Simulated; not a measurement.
All-electron atom: neutral curium in [Rn] 5f(up 4.5, down 2.5) 6d(up 0.5, down 0.5) 7s2 (fractional occupations, a model configuration). Method: scalar-relativistic Kohn-Sham, r2SCAN, spin-polarised, spherical densities, finite nucleus; meta-GGA in the generalised Kohn-Sham scheme; Fermi nuclear charge, rms radius 5.8153 fm; computed with a radial shooting solver on a logarithmic mesh with Libxc functionals.

X-ray form factor f0, the Fourier transform of the density (f0(0) = 96):

sin(theta)/lambda (1/angstrom)  f0 (electrons)
0.05                                    94.317
0.1                                     90.373
0.15                                    85.743
0.2                                     81.041
0.25                                    76.426
0.3                                     72.023
0.4                                     64.211
0.5                                     57.777
0.6                                     52.411
0.8                                     43.844
1                                       37.341
1.25                                    31.097
1.5                                     26.092
2                                       18.848

Time and hardware: the run behind this took 0.43 s of wall time on one thread (processor not recorded).
